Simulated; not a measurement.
One change: `OCC[SiH2]Cl` becomes `OCC[SiH2]O`.

PBE0-D4/def2-TZVP geometries, multiplicity 1. Each molecule was computed in one conformer, which needn't be the lowest.

| property | `OCC[SiH2]Cl` |
| --- | --- |
| HOMO energy (B3LYP/def2-TZVPP) / eV | -7.73 |
| size of the dipole moment (ωB97M-V/def2-TZVPP) / D | 1.30 |
| size of the dipole moment (B3LYP/def2-TZVPP) / D | 1.30 |
| LUMO energy (ωB97M-V/def2-TZVPP) / eV | 2.02 |
| HOMO–LUMO gap (B3LYP/def2-TZVPP) / eV | 7.79 |
| LUMO energy (PBE/def2-TZVPP) / eV | -0.60 |

Give the same properties after the change, and the shifts. (Estimate.)

Computed: 
```tsv
property	`OCC[SiH2]O`	shift
HOMO energy (B3LYP/def2-TZVPP) / eV	-7.79	-0.06
size of the dipole moment (ωB97M-V/def2-TZVPP) / D	3.54	2.24
size of the dipole moment (B3LYP/def2-TZVPP) / D	3.53	2.23
LUMO energy (ωB97M-V/def2-TZVPP) / eV	2.02	0.00
HOMO–LUMO gap (B3LYP/def2-TZVPP) / eV	8.00	0.21
LUMO energy (PBE/def2-TZVPP) / eV	-0.31	0.29
```

Dipoles are sizes alone; their direction can turn.

B3LYP here is the variant with VWN-RPA as its local correlation; programs differ in this.

Positive LUMOs are unbound, so they and the gaps depend on the basis.

Wall-clock times of runs on species here (12 to 13 atoms): PBE0-D4/def2-TZVPP single point (2 runs), 3.6 s each; PBE0-D4/def2-TZVP vibrational analysis, 3.6 min. They ran on 4 threads of Arm Neoverse V1 or Arm Neoverse V2 (where recorded). Some hosts were shared, so the times are rough. The program was a development build.
